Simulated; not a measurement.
The numbers below are computed, except where a source is named.
Pd III, 44 electrons, occupied as [Kr] 4d8.

Code: a radial shooting solver on a logarithmic mesh with Libxc functionals. Model: scalar-relativistic Kohn-Sham, LDA (Slater exchange, Perdew-Wang correlation), spin-polarised, spherical densities, finite nucleus; open shells are filled with parallel spins first (spin-orbit coupling, left out, can overturn this in heavy ions); Fermi nuclear charge, rms radius 4.5318 fm.

Energy parts (eV):
| part | energy |
|---|---|
| total | -137143.778 |
| kinetic | 142209.850 |
| electron-nucleus | -330431.991 |
| Hartree | 54841.715 |
| exchange-correlation | -3763.351 |

Orbitals (lengths in bohr, moments of r in powers of bohr):
| orbital | occ. | eigenvalue (eV) | <r^2> |
|---|---|---|---|
| 1s up | 1 | -24159.99 | 0.001374 |
| 1s down | 1 | -24159.99 | 0.001374 |
| 2s up | 1 | -3550.283 | 0.02261 |
| 2s down | 1 | -3549.935 | 0.02261 |
| 2p up | 3 | -3187.880 | 0.01779 |
| 2p down | 3 | -3187.606 | 0.01779 |
| 3s up | 1 | -660.5180 | 0.1653 |
| 3s down | 1 | -660.2743 | 0.1652 |
| 3p up | 3 | -541.4034 | 0.1671 |
| 3p down | 3 | -541.1387 | 0.1670 |
| 3d up | 5 | -351.5968 | 0.1529 |
| 3d down | 5 | -351.2458 | 0.1528 |
| 4s up | 1 | -111.1661 | 1.006 |
| 4s down | 1 | -109.7919 | 1.004 |
| 4p up | 3 | -76.8676 | 1.222 |
| 4p down | 3 | -75.4612 | 1.222 |
| 4d up | 5 | -28.1818 | 2.243 |
| 4d down | 3 | -26.8562 | 2.291 |
| 5s up | 0 | -20.8585 | 7.286 |
| 5s down | 0 | -20.2396 | 7.502 |
| 5p up | 0 | -14.4009 | 10.57 |
| 5p down | 0 | -13.9888 | 10.96 |

The highest occupied level is 4d down at -26.856 eV. For comparison, the ionisation energy in NIST's Atomic Spectra Database is 32.930 eV (semi-empirical). In exact Kohn-Sham theory the highest level is minus the ionisation energy, but local and semilocal functionals leave it too shallow, through self-interaction and a potential that decays too fast; potentials with the right tail come closer. The spin density at the nucleus is -1.4210 e/bohr^3 (1s -0.0733, 2s -0.5556, 3s -0.0078, 4s -0.7844). The electron density at the nucleus is 1.354e+05 e/bohr^3 (large components only).

The run behind this took 0.24 s of wall time on one thread (processor not recorded).
